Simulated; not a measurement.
CH2BCl, SMILES `B[C]Cl` (charge 0, multiplicity 3).

Cartesian coordinates (Å):
```xyz
5

B     -0.6428    -0.0599    -0.0021
C      0.8033    -0.4576     0.0266
Cl     2.2473     0.3236     0.0021
H     -1.4804    -0.9086     0.0301
H     -0.9275     1.1025    -0.0567
```
Charge 0, spin multiplicity 3.

**Question.** Give the CASSCF energy and the corrected energy for frozen-core SC-NEVPT2@CASSCF(2e,2o)/cc-pVTZ // PBE0-D3(BJ)/def2-TZVP run with an electronic-structure code.

**Answer.** 
- CASSCF energy: -523.1515 Ha
- corrected energy: -523.5518 Ha
